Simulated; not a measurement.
Task: Valence configurations of Ts I (all share [Rn]). Method: scalar-relativistic Kohn-Sham, PBE, spin-polarised, spherical densities, point nucleus; open shells are filled with parallel spins first (spin-orbit coupling, left out, can overturn this in heavy ions); computed with a radial shooting solver on a logarithmic mesh with Libxc functionals. Order these by energy: 5f14 6d10 7s2 7p5; 5f14 6d10 7s1 7p6; 5f14 6d9 7s2 7p6; 5f13 6d10 7s2 7p6; 5f13.5 6d10 7s2 7p5.5; 5f14 6d9.5 7s1.5 7p6.

Result: From the lowest, in eV above it: 5f14 6d10 7s2 7p5 0.000; 5f14 6d10 7s1 7p6 19.417; 5f14 6d9.5 7s1.5 7p6 22.713; 5f14 6d9 7s2 7p6 26.118; 5f13.5 6d10 7s2 7p5.5 68.345; 5f13 6d10 7s2 7p6 139.40. A standard periodic table (an extrapolation for this element) lists [Rn] 5f14 6d10 7s2 7p5 as the ground configuration; this level of theory agrees among the configurations tried. The energies are those of spherical high-spin densities, not of single terms.

Run times: 6 timed runs behind this took 0.44 to 0.46 s of wall time each (median 0.44 s), on one thread (processor not recorded).
